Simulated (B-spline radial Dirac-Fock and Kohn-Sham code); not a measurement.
## Scattering functions of Pu¹⁹⁺

System: Pu¹⁹⁺, configuration [Xe] 4f14 5d7.

Input of the calculation (task.json; shells as n, l, electrons):

```json
{"items": [{
  "Z": 94,
  "q": 19,
  "cfg": [[1, 0, 2], [2, 0, 2], [2, 1, 6], [3, 0, 2], [3, 1, 6], [3, 2, 10], [4, 0, 2], [4, 1, 6], [4, 2, 10], [4, 3, 14], [5, 0, 2], [5, 1, 6], [5, 2, 7]],
  "A": 244,
  "rrms": 5.8948,
  "do": ["scatter"],
  "s": [0.0, 0.1, 0.12, 0.15, 0.18, 0.22, 0.27, 0.32, 0.39, 0.48, 0.58, 0.71, 0.86, 1.05, 1.28, 1.55, 1.89, 2.3, 2.8, 3.4, 4.14, 5.04, 6.13],
  "pz": [0, 0.1, 0.2, 0.3, 0.4, 0.5, 0.6, 0.8, 1.0, 1.2, 1.4, 1.6, 1.8, 2.0, 2.5, 3.0, 4.0, 5.0, 7.0, 10.0, 15.0, 20.0, 30.0, 40.0, 60.0, 100.0],
  "hv_scatter": [8047.8, 10000, 17479.3, 20000, 100000, 200000, 500000, 1000000]
}]}
```

Run with: `python xray_run.py task.json out`

The computed values come from a radial finite-basis atomic code: configuration-average Dirac-Fock orbitals. f₀ is the Fourier transform of the spherical electron density, S the Waller-Hartree incoherent function, and s = sin θ/λ.

```
s (Å⁻¹)      f₀       S
      0  75.000   0.000
    0.1  74.029   0.802
   0.12  73.610   1.141
   0.15  72.851   1.746
   0.18  71.946   2.452
   0.22  70.533   3.522
   0.27  68.481   5.011
   0.32  66.179   6.604
   0.39  62.672   8.900
   0.48  57.953  11.832
   0.58  52.806  14.977
   0.71  46.731  18.877
   0.86  40.871  23.087
   1.05  35.021  27.800
   1.28  29.491  32.477
   1.55  24.318  36.949
   1.89  19.476  41.770
    2.3  15.843  46.832
    2.8  13.353  51.981
    3.4  11.184  56.591
   4.14   8.755  60.460
   5.04   6.573  63.684
   6.13   5.183  66.427
```

f₀ starts at the number of electrons, 75, and has fallen to half at s ≈ 0.97 Å⁻¹. The sum of ⟨r²⟩ over the electrons is 13.36 bohr².
